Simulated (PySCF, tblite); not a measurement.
Isomers of C3H11NSSi2, one GFN2-xTB conformer each. Single-point energies are computed at PBE0/pcSseg-1 (PySCF, gas phase, no added dispersion term), electronic only.

Problem. Rank them by PBE0/pcSseg-1 energy, lowest first (kJ/mol).
A. `[SiH3:1][NH:2][SiH2:3][S:4][CH:5]1[CH2:6][CH2:7]1` with Si1–N2–Si3–S4 -173°, N2–Si3–S4–C5 -174°, Si3–S4–C5–C6 -148°
B. `[CH3:1][N:2]1[CH2:3][CH2:4][SiH2:5][S:6][SiH2:7]1` with C1–N2–C3–C4 171°, N2–C3–C4–Si5 56°, C3–C4–Si5–S6 -70°, C4–Si5–S6–Si7 22°
C. `[CH3:1][S:2][Si@@H:3]1[NH:4][CH2:5][CH2:6][SiH2:7]1` with C1–S2–Si3–N4 177°, S2–Si3–N4–C5 -152°, Si3–N4–C5–C6 50°, N4–C5–C6–Si7 -45°, C5–C6–Si7–Si3 23°

Solution. B (0.0), C (63.4), A (110.6).

As drawn, the lowest has an Si–C bond, which the highest lacks; the highest has a three-membered ring and an N–H bond, which the lowest lacks. GFN2-xTB itself gives, in the same order: 0.0, 147.4, 83.8. Both levels put the same isomer lowest; measured from each level's own lowest isomer, the values differ by up to 84.0 kJ/mol (CS[Si@@H]1NCC[SiH2]1: 147.4 against 63.4).

Problem. Which frontier levels, dipoles and rotational constants go with these structures?

Solution. 
```tsv
SMILES	HOMO (eV, PBE0/pcSseg-1)	LUMO (eV)	dipole (D)	A, B, C (MHz)
CN1CC[SiH2]S[SiH2]1	-6.58	0.13	3.29	2114, 1321, 908.7
CS[Si@@H]1NCC[SiH2]1	-6.51	-0.32	1.34	2707, 935.2, 766.9
[SiH3]N[SiH2]SC1CC1	-6.78	-0.17	0.83	5711, 541.8, 514.8
```

Problem. What happens when harmonic zero-point energies from GFN2-xTB frequencies are added?

Solution. 
```csv
SMILES,ZPE (kJ/mol),electronic (kJ/mol),with ZPE (kJ/mol)
CN1CC[SiH2]S[SiH2]1,353.1,0.0,0.0
CS[Si@@H]1NCC[SiH2]1,353.3,63.4,63.6
[SiH3]N[SiH2]SC1CC1,337.6,110.6,95.0
```

The zero-point energies span 15.7 kJ/mol. The order is unchanged.

Wall-clock times with 18 atoms in the input: PBE0/pcSseg-1 NMR shielding in PySCF (3 runs), 38 to 85 s each. They ran on one thread of Arm Neoverse V1 or Intel Xeon at 2.5 GHz. The times give a sense of scale. The hosts were shared with other jobs, which can slow a run.
